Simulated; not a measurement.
Relaxation of C2H5BO2 (10 atoms, charge 0, multiplicity 1), to a largest force component of 0.015 eV/Å in at most 40 steps.

All numbers below come from RKS revPBE-D4/STO-3G.

```xyz
10
Properties=species:S:1:pos:R:3
C 0.034 -0.988 1.493
C 0.949 -0.699 0.595
O 0.750 0.066 -0.587
B -0.428 0.614 -1.115
O -0.487 1.397 -2.349
H 0.203 -1.522 2.357
H -0.991 -0.558 1.373
H 1.977 -1.082 0.786
H -1.535 0.383 -0.558
H -0.390 2.340 -1.992
```

Task: Where does it end, and by what steps?

Result: It converged. The force dipped under the threshold on the way, but the program's further checks kept it going. Limits of this set-up: minimal basis. After 20 steps the energy has fallen by 1.417 eV; H9 moved furthest, 1.13 Å.

```
step  energy less start (eV)  largest force component (eV/Å)  accepted
   0                  0.0000                           3.594       yes
   1                 -0.4574                           1.355       yes
   2                 -0.4977                           1.111       yes
   3                 -0.7015                           1.074       yes
   4                 -0.9037                           2.542       yes
   5                 -1.1580                           1.653       yes
   6                 -1.3455                           0.617       yes
   7                 -1.3423                           0.603        no
   8                 -1.3851                           0.334       yes
   9                 -1.3942                           0.043       yes
  10                 -1.3987                           0.063       yes
  11                 -1.4009                           0.087       yes
  12                 -1.4028                           0.341       yes
  13                 -1.4034                           0.641       yes
  14                 -1.4136                           0.209       yes
  15                 -1.4154                           0.136       yes
  16                 -1.4132                           0.201        no
  17                 -1.4142                           0.181        no
  18                 -1.4163                           0.020       yes
  19                 -1.4165                           0.005       yes
  20                 -1.4165                           0.011       yes
```

```xyz
10
Properties=species:S:1:pos:R:3
C -0.100 -1.077 1.382
C 0.922 -0.694 0.580
O 0.831 -0.074 -0.698
B -0.221 0.824 -0.929
O -0.287 1.234 -2.254
H 0.109 -1.594 2.331
H -1.155 -0.884 1.131
H 1.980 -0.927 0.834
H -0.947 1.218 -0.078
H -1.049 1.923 -2.297
```

Run time: 29 s on 1 thread of Intel(R) Xeon(R) Platinum 8488C (Sapphire Rapids) (shared host), peak memory 0.14 GiB.
